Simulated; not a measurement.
Intended: nitrogen atom (N), quartet, CCSD/def2-SV(P).

The program was given this input:
Input:
```yaml
crystal:
  periodic: [false, false, false]
  atoms:
    - {symbol: N, position_ang: [0.00000000, 0.00000000, 0.00000000]}
basis:
  gaussian:
    orbitals: def2-SV_P_.json
magnetization: {spin_polarized: true, initial_magnetization: 4}
correlation: {method: ccsd}
```
The basis file holds def2-SV(P) in the JSON format of the Basis Set Exchange.

It wrote (shortened):

```
Error: a molecule whose nuclei and cores have a total charge of 7 cannot have a net charge of 0 together with 4 unpaired electrons
```

Problem. What went wrong, and how is it mended?

Solution. initial_magnetization was given the multiplicity, not the unpaired electrons. The program stops before any SCF cycle: `Error: a molecule whose nuclei and cores have a total charge of 7 cannot have a net charge of 0 together with 4 unpaired electrons`. Mend: 3.
```diff
     orbitals: def2-SV_P_.json
-magnetization: {spin_polarized: true, initial_magnetization: 4}
+magnetization: {spin_polarized: true, initial_magnetization: 3}
 correlation: {method: ccsd}
```
The mended run converges to -54.42100 Eh.
